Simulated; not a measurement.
Values are calculated unless marked as measured or tabulated.
Task: Successive ionisation energies (eV) of one element, from differences of total energies of ions in their ground configurations, starting at charge 25: 728.57, 760.31, 978.44, 1034.5, 1091.7, 1149.8, 1208.9, 1269.0, 1330.0, 1407.3, 1471.3. Code: a radial shooting solver on a logarithmic mesh with Libxc functionals. Model: non-relativistic Kohn-Sham, PBE, spin-polarised, spherical densities, point nucleus; open shells are filled with parallel spins first (spin-orbit coupling, left out, can overturn this in heavy ions); relativity is left out, which matters for an element this heavy. Which element is it?

Result: Francium (Z = 87). The first species listed is Fr25+ in [Kr] 4d10 4f14 5s2, the last Fr35+ in [Kr] 4d10 4f6.

Time and hardware: 12 timed runs behind this needed 0.11 to 2.4 s of wall time each (median 0.12 s), on one thread (processor not recorded).
